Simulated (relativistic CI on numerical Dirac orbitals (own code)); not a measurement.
Hyperfine structure of Th⁸⁷⁺, mass number 229

Method of calculation: Dirac-Coulomb-Breit CI, orbitals from a KLI potential per configuration, a model potential for QED, unscaled Slater integrals (own radial code, finite nucleus).

Configurations in the expansion (outside the closed core 1s2): 2s, 2p, 3s, 3p, 3d, 4s, 4p, 4d, 4f, 5s, 5p, 5d, 5f, 5g. Levels of other configurations are missing.

Nuclear spin I = 5/2, μ = 0.46 μN, Q = 3.11 b (tables of Stone and Pyykkö). The electronic factors are computed for point nuclear moments, without core polarisation or the Bohr-Weisskopf and QED corrections.

| Level | E (eV) | A (GHz) | B (GHz) |
| --- | --- | --- | --- |
| 2s ²S1/2 | 0.0 | 12180 |  |
| 2p ²P°1/2 | 273.9 | 4122 |  |
| 2p ²P°3/2 | 4031.3 | 306.8 | 10700 |
| 3s ²S1/2 | 17781.6 | 3627 |  |
| 3p ²P°1/2 | 17852.9 | 1298 |  |
| 3p ²P°3/2 | 18976.1 | 97.47 | 3540 |
| 3d ²D3/2 | 18987.3 | 56.43 | 702 |
| 3d ²D5/2 | 19276.7 | 21.36 | 768 |

Levels with J = 0, under 50 % of one LS term, or S terms without an open s electron are left out. Small factors come from cancelling terms and can be off by tens of per cent or more.

At this charge energies of transitions that change n are usually good to better than 1 %, and those within a shell (Δn = 0) to a few per cent.

(1) Give the hyperfine levels of 2s ²S1/2 relative to its centre of gravity.

## Answers

(1) With K = F(F + 1) − I(I + 1) − J(J + 1), E = AK/2: F = 2: -21320, F = 3: 15230 GHz.

Timing: the run behind this took 0.39 s of wall time on one thread (processor not recorded).
